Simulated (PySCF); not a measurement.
Constitutional and geometric isomers with formula CH5BN2. Gas-phase values, no solvent. One relaxed conformer stands for each flexible species; it need not be the lowest. Strings in code marks are SMILES.

The numbers are results of B3LYP-D3(BJ)/def2-TZVP (PySCF), not measurements. All candidates: neutral, multiplicity 1. B3LYP has the VWN-RPA correlation part, as in Gaussian. Delta-SCF ions had no search for a lower state. Excitations are Tamm–Dancoff values on a coarser integration grid. The basis has no diffuse functions, so Rydberg states are missing or too high.

- vertical ionisation energy (Delta-SCF): 9.03 eV
- LUMO: 0.22 eV
- T1 excitation (TDA): 5.49 eV

Say which member has these values.
A. `B=NCN` (B–N–C–N torsion -12°, N–C–N–H torsion -177°)
B. `C=NBN` (C–N–B–N torsion -91°, N–B–N–H torsion -173°)
C. `B=C(N)N` (N–C–N–H torsion -64°, N–C–N–H torsion -64°)
D. `[H]/N=B/NC` (C–N–B–N torsion 81°)

D, `[H]/N=B/NC` (C–N–B–N torsion 81°). The others give `B=NCN` (B–N–C–N torsion -12°, N–C–N–H torsion -177°): 9.27 eV, 0.28 eV, 5.54 eV; `B=C(N)N` (N–C–N–H torsion -64°, N–C–N–H torsion -64°): 7.25 eV, -1.75 eV, 1.12 eV; `C=NBN` (C–N–B–N torsion -91°, N–B–N–H torsion -173°): 8.94 eV, -0.79 eV, 3.62 eV
